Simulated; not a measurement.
Results of a calculation; reference values are marked as such.
Excited configurations of Es III: one electron is placed in a higher orbital outside [Rn] 5f10. The ground configuration is [Rn] 5f11. Level of theory: scalar-relativistic Kohn-Sham, PBE, spin-polarised, spherical densities, point nucleus; open shells are filled with parallel spins first (spin-orbit coupling, left out, can overturn this in heavy ions) (a radial shooting solver on a logarithmic mesh with Libxc functionals). Excitation = E - E(ground); binding = E(ion) - E, where the ion is the core of charge +3; n* = 3/sqrt(2 binding) in atomic units, and the quantum defect is n - n*.

6d: excitation (eV) 5.862; binding (eV) 19.350; n* 2.516; quantum defect 3.484; eigenvalue (eV) -15.089; <r> (bohr) 2.510
6f: excitation (eV) 17.194; binding (eV) 8.017; n* 3.908; quantum defect 2.092; eigenvalue (eV) -6.445; <r> (bohr) 5.757
7s: excitation (eV) 4.078; binding (eV) 21.133; n* 2.407; quantum defect 4.593; eigenvalue (eV) -17.847; <r> (bohr) 3.118
7p: excitation (eV) 10.248; binding (eV) 14.964; n* 2.861; quantum defect 4.139; eigenvalue (eV) -12.595; <r> (bohr) 4.037
7d: excitation (eV) 15.712; binding (eV) 9.499; n* 3.590; quantum defect 3.410; eigenvalue (eV) -8.012; <r> (bohr) 5.822
7f: excitation (eV) 19.844; binding (eV) 5.367; n* 4.776; quantum defect 2.224; eigenvalue (eV) -4.472; <r> (bohr) 9.850

The Delta-SCF ionisation energy is 25.211 eV (NIST Atomic Spectra Database: 22.7 eV, semi-empirical). Self-interaction in the functional shifts the binding energies and quantum defects, so they are the method's values and not measured ones. Open shells are spherical and high-spin; term and fine-structure splittings are not resolved. Spin-orbit splitting is averaged out at the scalar-relativistic level.

Timing: 8 timed runs behind this needed 0.61 to 0.98 s of wall time each (median 0.67 s), on one thread of Intel Xeon Platinum 8259CL. The hosts were shared with other jobs, which can slow a run.
